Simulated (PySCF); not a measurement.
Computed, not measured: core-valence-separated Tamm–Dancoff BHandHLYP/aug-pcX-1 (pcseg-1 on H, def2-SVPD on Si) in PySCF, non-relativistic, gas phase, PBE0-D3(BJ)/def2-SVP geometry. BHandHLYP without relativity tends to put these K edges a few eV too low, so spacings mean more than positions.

Main lines of an unknown, eV (oscillator strength): C K: 285.7 (0.011), 285.8 (0.013), 286.0 (0.017), 286.1 (0.020), 286.2 (0.011); N K: 400.0 (0.015), 400.7 (0.005), 400.9 (0.010), 401.0 (0.004), 401.4 (0.002). Listed: the first five lines at most of each edge with a tenth or more of its strongest line's intensity; roots within 0.03 eV on the same or equivalent atoms are summed. Only the lowest roots were sought, and the top ones are left out.

Question: Which candidate gives them?
A. `[SiH3]NCC1CC1`
B. `CN[C@@H]1CC[SiH2]1`
C. `C[C@H]1CC[SiH2]N1`
D. `C1CC1N([SiH3])C`

Answer: D. 

- `CN([SiH3])C1CC1`: C K: 285.7 (0.011), 285.8 (0.013), 286.0 (0.017), 286.1 (0.020), 286.2 (0.011); N K: 400.0 (0.015), 400.7 (0.005), 400.9 (0.010), 401.0 (0.004), 401.4 (0.002). First C line listed at 285.7 eV, hole on the three-membered-ring carbon; first N line listed at 400.0 eV, hole on the silicon-bound nitrogen.
- `CN[C@@H]1CC[SiH2]1`: C K: 284.9 (0.011), 285.4 (0.021), 285.6 (0.022), 285.7 (0.021), 285.7 (0.014); N K: 399.6 (0.020), 401.0 (0.006), 401.3 (0.006), 401.4 (0.013), 401.6 (0.004). First C line listed at 284.9 eV, hole on the sp3 carbon bound to silicon; first N line listed at 399.6 eV, hole on the secondary amine nitrogen.
- `C[C@H]1CC[SiH2]N1`: C K: 285.1 (0.010), 285.2 (0.010), 285.6 (0.013), 285.6 (0.017), 285.7 (0.025); N K: 399.0 (0.012), 399.9 (0.015), 400.6 (0.009), 400.7 (0.010), 401.3 (0.006). First C line listed at 285.1 eV, hole on the sp3 carbon bound to silicon; first N line listed at 399.0 eV, hole on the silicon-bound nitrogen.
- `[SiH3]NCC1CC1`: C K: 285.6 (0.016), 285.7 (0.022), 286.0 (0.015), 286.0 (0.024), 286.4 (0.020); N K: 399.1 (0.012), 400.2 (0.025), 400.8 (0.003), 400.9 (0.009), 401.2 (0.005). First C line listed at 285.6 eV, hole on the three-membered-ring carbon; first N line listed at 399.1 eV, hole on the silicon-bound nitrogen.

One conformer each; other structures than these candidates weren't tested.

The values belong to the conformer `[CH3:1][N:2]([SiH3:3])[CH:4]1[CH2:5][CH2:6]1`: C1–N2–C4–C5 -74°.

Cost: 4 timed runs behind this (inputs of 17 atoms) needed 25 to 68 s of wall time each, on one thread of Intel Xeon at 2.5 GHz (where recorded). Some hosts were shared with other jobs, which can slow a run.
